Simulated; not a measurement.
Cf50+, configuration [Kr] 4d10 4f2. Calculated with a radial shooting solver on a logarithmic mesh with Libxc functionals: non-relativistic Kohn-Sham, LB94 model potential, spin-polarised, spherical densities, point nucleus; open shells are filled with parallel spins first (spin-orbit coupling, left out, can overturn this in heavy ions); relativity is left out, which matters for an element this heavy.

Normalised radial functions P(r) = r R(r), r in bohr:

r,4f up
0.001188,0.0000
0.001703,0.0000
0.002442,0.0000
0.0035,0.0000
0.005016,0.0000
0.00719,0.0002
0.01031,0.0006
0.01477,0.0024
0.02117,0.0086
0.03035,0.0296
0.04349,0.0934
0.06234,0.2632
0.08936,0.6380
0.1281,1.2657
0.1836,1.9171
0.2631,2.0250
0.3771,1.3296
0.5406,0.4482
0.7748,0.0570

4f up: eigenvalue -2711.8 eV, 0 radial nodes, <r> = 0.270 bohr, 90 % of the charge inside 0.401 bohr.

Cost: the run behind this took 0.2 s (wall time) on one thread (processor not recorded).
